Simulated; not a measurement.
Gas-phase electronic energies from the program, PBE0-D4/def2-TZVP geometries. CCSD(T)/CBS is the MP2 limit (def2-TZVPP, def2-QZVPP) plus CCSD(T) − MP2 in def2-TZVPP, frozen cores. Functionals use def2-TZVPP. B3LYP here is the variant with VWN-RPA as its local correlation; programs differ in this. Each species was taken in one conformer, which may not be the lowest.

Consider the redistribution: `[BH2][AlH][SiH3]` + `[CH3][AlH][C](=O)S` → `[BH2][AlH][AlH][CH3]` + `O=C([SiH3])S`.

(1) Is it downhill or uphill in electronic energy at CCSD(T)/CBS, and by how much? (An estimate is asked.)

(2) What do these levels give: r2SCAN-D4, B3LYP-D4, ωB97M-V, HF/def2-TZVPP, CCSD/def2-TZVPP, SCS-MP2/def2-QZVPP? (Best estimate.)

Largest T1 diagnostic among the species: 0.017.

## Answers

(1) Computed: Uphill: ΔE = +16.2 kJ/mol.

(2) The calculation gave: r2SCAN-D4 14.4, B3LYP-D4 15.8, ωB97M-V 20.1, HF/def2-TZVPP 10.2, CCSD/def2-TZVPP 13.7, SCS-MP2/def2-QZVPP 15.1 kJ/mol.

In def2-TZVPP, CCSD(T) changes the Hartree–Fock value by +4.1 kJ/mol (the triples alone add +0.6 kJ/mol) and MP2 changes it by +5.4 kJ/mol.

Wall times of runs on species here (8 to 11 atoms): PBE0-D4/def2-TZVPP single point (4 runs), 1.9 to 4.3 s each on 2 to 4 threads; PBE0-D4/def2-TZVP vibrational analysis (3 runs), 57 s to 3.4 min each on 2 threads. They ran on AMD EPYC 9B14 or Arm Neoverse V1. The hosts were shared with other jobs. The program was a development build.
